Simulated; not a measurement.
Nudged elastic band run: C2HFTe

Input:

```yaml
crystal:
  periodic: [false, false, false]
  atoms:
    - { symbol: F, position_ang: [1.795344, -1.353356, 1.35009] }
    - { symbol: C, position_ang: [0.854851, -0.818406, 0.682156] }
    - { symbol: C, position_ang: [-0.036148, -0.301307, 0.046067] }
    - { symbol: Te, position_ang: [-1.603804, 0.431513, -1.024536] }
    - { symbol: H, position_ang: [-0.960443, 1.967956, -1.095277] }
basis:
  gaussian: { orbitals: def2-SVP }
hamiltonian:
  xc: pbe0
  dispersion: d4
neb:
  order_check: false
  images: 5
  f_tol: 0.03
  max_iterations: 60
  final_atoms:
    - { symbol: F, position_ang: [1.6819819, -1.01633257, 1.19421227] }
    - { symbol: C, position_ang: [0.71527265, -0.55099835, 0.53044857] }
    - { symbol: C, position_ang: [-0.19677134, -0.02765822, -0.119052] }
    - { symbol: Te, position_ang: [-1.95786701, 0.42094284, -1.21712107] }
    - { symbol: H, position_ang: [-0.19281621, 1.10044629, -0.42998777] }
  initial_path:
    images:
      - { positions_ang: [[1.795344, -1.353356, 1.35009], [0.854851, -0.818406, 0.682156], [-0.036148, -0.301307, 0.046067], [-1.603804, 0.431513, -1.024536], [-0.960443, 1.967956, -1.095277]] }
      - { positions_ang: [[1.79145475, -1.28807505, 1.32294838], [0.81241738, -0.74199219, 0.64018169], [-0.09757329, -0.23773892, 0.00533917], [-1.63918114, 0.51307164, -1.07286536], [-0.8173177, 1.68113452, -0.93710388]] }
      - { positions_ang: [[1.78756551, -1.22279411, 1.29580675], [0.76998375, -0.66557838, 0.59820737], [-0.15899858, -0.17417084, -0.03538865], [-1.67455828, 0.59463028, -1.12119472], [-0.67419241, 1.39431304, -0.77893075]] }
      - { positions_ang: [[1.78367626, -1.15751316, 1.26866513], [0.72755013, -0.58916457, 0.55623306], [-0.22042387, -0.11060275, -0.07611648], [-1.70993542, 0.67618892, -1.16952408], [-0.53106711, 1.10749156, -0.62075763]] }
      - { positions_ang: [[1.74977814, -1.11045296, 1.24384751], [0.72345764, -0.5764425, 0.54763823], [-0.21253969, -0.08295458, -0.09042832], [-1.79257928, 0.59110689, -1.18538974], [-0.41831681, 1.10514314, -0.55716768]] }
      - { positions_ang: [[1.71588002, -1.06339277, 1.21902989], [0.71936514, -0.56372042, 0.5390434], [-0.20465551, -0.0553064, -0.10474016], [-1.87522314, 0.50602487, -1.20125541], [-0.30556651, 1.10279472, -0.49357772]] }
      - { positions_ang: [[1.6819819, -1.01633257, 1.19421227], [0.71527265, -0.55099835, 0.53044857], [-0.19677134, -0.02765822, -0.119052], [-1.95786701, 0.42094284, -1.21712107], [-0.19281621, 1.10044629, -0.42998777]] }
```

Run as:

```bash
$ dft run input.yaml --threads 1 --pin off --max-ram 2048MiB --backend cpu --events-out ev --progress --plain --runs-dir out
```

Output, in part (warnings, iteration lines, the closing report on the highest movable image, with atoms numbered from 0):

```
NEB end point (image 0): max|allowed force component| = 1.427e-2 eV/Å (the criterion of neb.relax_end_points is 1.000e-2)
NEB end point (image 6): max|allowed force component| = 6.318e-4 eV/Å (the criterion of neb.relax_end_points is 1.000e-2)
NEB iter   1: max|band force component| = 1.010e1 eV/Å  barrier→ = 3.5105 eV  barrier← = 2.1832 eV  Δτ_max = 0.1939 Å  (199 SCF iters)
NEB iter   2: max|band force component| = 2.963e0 eV/Å  barrier→ = 1.5139 eV  barrier← = 0.1866 eV  Δτ_max = 0.1952 Å  (174 SCF iters)
NEB iter   3: max|band force component| = 9.481e-1 eV/Å  barrier→ = 1.4051 eV  barrier← = 0.0778 eV  Δτ_max = 0.1357 Å  (165 SCF iters)
NEB iter   4: max|band force component| = 5.380e-1 eV/Å  barrier→ = 1.4171 eV  barrier← = 0.0898 eV  Δτ_max = 0.0521 Å  (162 SCF iters)
NEB iter   5: max|band force component| = 3.967e-1 eV/Å  barrier→ = 1.3991 eV  barrier← = 0.0718 eV  CI = image 5  Δτ_max = 0.0831 Å  (165 SCF iters)
NEB iter   6: max|band force component| = 3.958e-1 eV/Å  barrier→ = 1.3850 eV  barrier← = 0.0577 eV  CI = image 5  Δτ_max = 0.0351 Å  (157 SCF iters)
NEB iter   7: max|band force component| = 1.326e-1 eV/Å  barrier→ = 1.3841 eV  barrier← = 0.0568 eV  CI = image 5  Δτ_max = 0.0054 Å  (161 SCF iters)
NEB iter   8: max|band force component| = 1.214e-1 eV/Å  barrier→ = 1.3840 eV  barrier← = 0.0567 eV  CI = image 5  Δτ_max = 0.0079 Å  (150 SCF iters)
NEB iter   9: max|band force component| = 4.775e-2 eV/Å  barrier→ = 1.3840 eV  barrier← = 0.0567 eV  CI = image 5  Δτ_max = 0.0041 Å  (135 SCF iters)
NEB iter  10: max|band force component| = 1.184e-2 eV/Å  barrier→ = 1.3840 eV  barrier← = 0.0567 eV  CI = image 5  Δτ_max = 0.0000 Å  (272 SCF iters)
Total energy: -12087.03796098 eV, -444.1904521775 hartree
Atom 0 at     1.719691    -1.007744     1.212550 Å, force    -0.000432    -0.002086     0.000298 eV/Å
Atom 1 at     0.718274    -0.602926     0.546520 Å, force    -0.004317     0.007467    -0.004050 eV/Å
Atom 2 at    -0.223216    -0.160102    -0.096733 Å, force     0.005931    -0.006387     0.004488 eV/Å
Atom 3 at    -1.860624     0.540305    -1.196779 Å, force    -0.001039     0.000986    -0.000663 eV/Å
Atom 4 at    -0.304325     1.156867    -0.507058 Å, force    -0.000144     0.000019    -0.000073 eV/Å
Dipole moment:     0.103147     0.055569     0.041569 e Å
```

The forces met the threshold. A vibrational analysis at the climbing image gives one clearly imaginary mode, 943i cm⁻¹: a first-order saddle point.

Final band (atoms are numbered from 1 in the order of the input):

| image | path coordinate (Å) | energy (kcal/mol) | C3–H5 (Å) |
| --- | --- | --- | --- |
| 0 | 0.00 | 0.0 | 2.70 |
| 1 | 0.32 | 0.8 | 2.62 |
| 2 | 0.63 | 3.4 | 2.47 |
| 3 | 0.95 | 10.7 | 2.16 |
| 4 | 1.27 | 23.8 | 1.77 |
| 5 | 1.59 | 31.9 | 1.38 |
| 6 | 1.85 | 30.6 | 1.17 |

Run time: 2.5 min on 1 thread of Arm Neoverse V1 (shared host), peak memory 0.28 GiB.
